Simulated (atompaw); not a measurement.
**PBE PAW (atompaw) dataset for cobalt, scalar-relativistic all-electron reference.**

atompaw 4.2.0.5 was run on this input:

```
Co 27
GGA-PBE scalarrelativistic loggrid 1500 logderivrange -10 5 376
4 4 3 0 0 0
4 1 0
3 2 7
0 0 0
c
c
v
v
c
v
v
v
2
1.65 1.45 1.25 1.60
n
n
y
-0.15
n
bloechl besselshape
bessel
PWSCFOUT
UPFDX 0.0125d0 UPFXMIN -7.d0 UPFZMESH 27.d0
END
```

Command:

```bash
atompaw < Co.input > Co.log
```

Resulting log (summary file):

```
Completed calculations for Co (AE)

 Exchange-correlation type: GGA, Perdew-Burke-Ernzerhof

 Radial integration grid is logarithmic
 r0 =   3.0804019E-04 h =   8.3170852E-03   n =      1500 rmax =   8.0000000E+01

 Scalar relativistic calculation

 AEatom converged in  44 iterations
   nz     =  27.00
   delta  =       6.537758095221E-17

 All Electron Orbital energies:
  n  l      occupancy      energy
  1  0      2.0000000E+00 -5.5808261E+02
  2  0      2.0000000E+00 -6.6075544E+01
  3  0      2.0000000E+00 -7.5266059E+00
  4  0      2.0000000E+00 -4.0204403E-01
  2  1      6.0000000E+00 -5.6589653E+01
  3  1      6.0000000E+00 -4.8242030E+00
  4  1      0.0000000E+00 -9.3825735E-02
  3  2      7.0000000E+00 -6.0299645E-01

 Total energy
   Total                    :    -2786.29196428566411

 ---
 Completed calculations for Co (SC)

 Exchange-correlation type: GGA, Perdew-Burke-Ernzerhof

 Radial integration grid is logarithmic
 r0 =   3.0804019E-04 h =   8.3170852E-03   n =      1500 rmax =   8.0000000E+01

 Scalar relativistic calculation

 SCatom converged in   1 iterations
   nz     =  27.00
   delta  =       3.251681181493E-17

 Valence Electron Orbital energies:
  n  l      occupancy      energy
   3  0      2.0000000E+00 -7.5266059E+00
   4  0      2.0000000E+00 -4.0204404E-01
   3  1      6.0000000E+00 -4.8242030E+00
   4  1      0.0000000E+00 -9.3825735E-02
   3  2      7.0000000E+00 -6.0299645E-01

 Total energy
   Total                    :    -2786.29196428599425
   Valence                  :     -376.11328643473382

 PAW parameters:
       lmax =            2
         rc =    1.6587811399915384
        irc =         1034
   rc_shape =    1.4520600666345942
    rc_vloc =    1.2501224286707178
    rc_core =    1.6044940235476037
   Vloc: truncated form - Vps(r)=A.sin(qr)/r for r<rc
   Projector type: Bloechl + Gram-Schmidt ortho.
   Bessel compensation charge shape zeroed at   1.4521E+00

 Number of basis functions     6
 No.   n  nodes  l      Energy         Cp coeff         Occ
  1    3    2    0   -0.7526606E+01  0.6204268E+01  0.2000000E+01
  2    4    3    0   -0.4020440E+00  0.2261809E+01  0.2000000E+01
  3    3    1    1   -0.4824203E+01  0.1311218E+02  0.6000000E+01
  4    4    2    1   -0.9382573E-01  0.1490915E+02  0.0000000E+00
  5    3    0    2   -0.6029964E+00  0.1791578E+02  0.7000000E+01
  6  999    1    2   -0.1500000E+00  0.6760925E+02  0.0000000E+00

 Eigenvalues of overlap operator (in the basis of projectors):
    1        3.26188013E-02
    2        6.46665457E-01
    3        2.19621161E+00
    4        3.10102799E+00
    5        5.52526139E+00
    6        3.03582282E+01

 Orbital leakage outside PAW augmentation regions
   orb  is_core?  %out_of_sphere
   1 0    T          -0.00
   2 0    T           0.00
   3 0    F           0.94
   4 0    F          89.32
   2 1    T           0.00
   3 1    F           2.12
   4 1    F          97.15
   3 2    F          14.77

 Summary of PAW energies
   Total valence energy     :   -376.11328451018488
   Smooth energy            :    106.01826572949636
   One center               :   -482.13155023968125
   Smooth kinetic           :     71.89312635527966
   Vloc energy              :     23.68915687881454
   Smooth exch-corr         :    -17.72633310920420
   One-center xc            :   -100.89611421518798
```

The run took about 5.1 s on one core of a shared server CPU.
